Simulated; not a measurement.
H3Cl3GaN, triplet, at the geometry of the source list (a higher spin typed on purpose: for a closed-shell molecule this is an excited state). Base run: HF/STO-3G.

The program was given this input:
Input:
```yaml
crystal:
  periodic: [false, false, false]
  atoms:
    - {symbol: Ga, position_ang: [-0.05630000, 0.79050000, 0.85770000]}
    - {symbol: Cl, position_ang: [1.99400000, 1.23270000, 0.96550000]}
    - {symbol: Cl, position_ang: [-0.88350000, -0.45510000, 2.33240000]}
    - {symbol: Cl, position_ang: [-1.31960000, 2.16210000, -0.10850000]}
    - {symbol: N, position_ang: [0.05360000, -0.75350000, -0.81750000]}
    - {symbol: H, position_ang: [-0.63240000, -0.54040000, -1.53910000]}
    - {symbol: H, position_ang: [-0.13650000, -1.68460000, -0.45200000]}
    - {symbol: H, position_ang: [0.98070000, -0.75170000, -1.23850000]}
basis:
  gaussian:
    orbitals: STO-3G
hamiltonian:
  xc: hf
magnetization: {spin_polarized: true, initial_magnetization: 2}
```

The base run was repeated with changes; each row names its change, and settings that it needs were set with it.

| change | ΔE vs base (mEh) |
|---|---|
| base | 0.000 |
| forces = on | 0.000 |
| lower_state_search = light | 0.000 |
| point_charge = charge:1.0 position_ang:2.6263, -4.193, 2.4821 | 7.023 |
| point_charge = charge:-1.0 position_ang:1.9834, -4.5367, 2.4747 | -9.505 |
| lower_state_search = full | 0.000 |
| point_charge = charge:0.5 position_ang:2.7104, -1.1366, 4.6906 | -6.215 |
| nuclear_model = gaussian | 5.816 |
| accuracy = high | -0.016 |
| lower_state_search = off | 0.000 |
| fitting.mean_field = def2-universal-JKFIT | -1.054 |
